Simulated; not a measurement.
Species: neutral radium. Configuration: [Rn] 5f1 7s1 (not the ground configuration).

Method: Dirac Kohn-Sham, PBE, spin-unpolarised, spherical densities, finite nucleus; open shells fill j = l - 1/2 first; Fermi nuclear charge, rms radius 5.7211 fm; computed with a radial shooting solver on a logarithmic mesh with Libxc functionals.

Energy parts (hartree):
total: -25038.5592
kinetic: 29959.5823
electron-nucleus: -63997.1920
Hartree: 9440.4904
exchange-correlation: -441.4399

Orbitals (lengths in bohr, moments of r in powers of bohr; r(max) is where P^2 peaks):
[
 {"orbital": "1s1/2", "occ.": "2", "eigenvalue (hartree)": "-3818.371", "<1/r>": "113.4", "<r>": "0.01457", "r(max)": "0.008784"},
 {"orbital": "2s1/2", "occ.": "2", "eigenvalue (hartree)": "-701.1596", "<1/r>": "28.42", "<r>": "0.06046", "r(max)": "0.05190"},
 {"orbital": "2p1/2", "occ.": "2", "eigenvalue (hartree)": "-675.6243", "<1/r>": "28.39", "<r>": "0.04921", "r(max)": "0.03743"},
 {"orbital": "2p3/2", "occ.": "4", "eigenvalue (hartree)": "-562.6218", "<1/r>": "21.65", "<r>": "0.05890", "r(max)": "0.04586"},
 {"orbital": "3s1/2", "occ.": "2", "eigenvalue (hartree)": "-173.9776", "<1/r>": "10.38", "<r>": "0.1572", "r(max)": "0.1462"},
 {"orbital": "3p1/2", "occ.": "2", "eigenvalue (hartree)": "-162.2708", "<1/r>": "10.30", "<r>": "0.1480", "r(max)": "0.1357"},
 {"orbital": "3p3/2", "occ.": "4", "eigenvalue (hartree)": "-136.5492", "<1/r>": "8.523", "<r>": "0.1655", "r(max)": "0.1525"},
 {"orbital": "3d3/2", "occ.": "4", "eigenvalue (hartree)": "-117.5173", "<1/r>": "8.426", "<r>": "0.1431", "r(max)": "0.1177"},
 {"orbital": "3d5/2", "occ.": "6", "eigenvalue (hartree)": "-112.1825", "<1/r>": "8.052", "<r>": "0.1484", "r(max)": "0.1223"},
 {"orbital": "4s1/2", "occ.": "2", "eigenvalue (hartree)": "-42.75531", "<1/r>": "4.438", "<r>": "0.3438", "r(max)": "0.3265"},
 {"orbital": "4p1/2", "occ.": "2", "eigenvalue (hartree)": "-37.53380", "<1/r>": "4.331", "<r>": "0.3430", "r(max)": "0.3229"},
 {"orbital": "4p3/2", "occ.": "4", "eigenvalue (hartree)": "-30.98613", "<1/r>": "3.719", "<r>": "0.3786", "r(max)": "0.3561"},
 {"orbital": "4d3/2", "occ.": "4", "eigenvalue (hartree)": "-22.53207", "<1/r>": "3.533", "<r>": "0.3779", "r(max)": "0.3450"},
 {"orbital": "4d5/2", "occ.": "6", "eigenvalue (hartree)": "-21.31555", "<1/r>": "3.402", "<r>": "0.3888", "r(max)": "0.3548"},
 {"orbital": "4f5/2", "occ.": "6", "eigenvalue (hartree)": "-10.25064", "<1/r>": "3.112", "<r>": "0.3850", "r(max)": "0.3059"},
 {"orbital": "4f7/2", "occ.": "8", "eigenvalue (hartree)": "-9.94819", "<1/r>": "3.062", "<r>": "0.3907", "r(max)": "0.3103"},
 {"orbital": "5s1/2", "occ.": "2", "eigenvalue (hartree)": "-8.97169", "<1/r>": "1.926", "<r>": "0.7327", "r(max)": "0.6901"},
 {"orbital": "5p1/2", "occ.": "2", "eigenvalue (hartree)": "-7.02752", "<1/r>": "1.813", "<r>": "0.7682", "r(max)": "0.7143"},
 {"orbital": "5p3/2", "occ.": "4", "eigenvalue (hartree)": "-5.59200", "<1/r>": "1.589", "<r>": "0.8494", "r(max)": "0.7868"},
 {"orbital": "5d3/2", "occ.": "4", "eigenvalue (hartree)": "-2.76383", "<1/r>": "1.352", "<r>": "0.9792", "r(max)": "0.8678"},
 {"orbital": "5d5/2", "occ.": "6", "eigenvalue (hartree)": "-2.56000", "<1/r>": "1.303", "<r>": "1.010", "r(max)": "0.8930"},
 {"orbital": "5f5/2", "occ.": "1", "eigenvalue (hartree)": "-0.01385", "<1/r>": "0.1118", "<r>": "14.75", "r(max)": "15.71"},
 {"orbital": "6s1/2", "occ.": "2", "eigenvalue (hartree)": "-1.38964", "<1/r>": "0.7838", "<r>": "1.679", "r(max)": "1.522"},
 {"orbital": "6p1/2", "occ.": "2", "eigenvalue (hartree)": "-0.87598", "<1/r>": "0.6804", "<r>": "1.913", "r(max)": "1.690"},
 {"orbital": "6p3/2", "occ.": "4", "eigenvalue (hartree)": "-0.66860", "<1/r>": "0.5916", "<r>": "2.164", "r(max)": "1.896"},
 {"orbital": "7s1/2", "occ.": "1", "eigenvalue (hartree)": "-0.20061", "<1/r>": "0.2855", "<r>": "4.399", "r(max)": "3.880"}
]

The highest occupied level is 5f5/2 at -0.377 eV. The density falls to 0.001 e/bohr^3 at r = 4.85 bohr. The electron density at the nucleus is 4.434e+06 e/bohr^3.

Empty levels of this run are not shown, since the potential may be unsettled where no density lies.

Cost: the calculation behind this needed 0.37 s of wall time on one thread (processor not recorded).
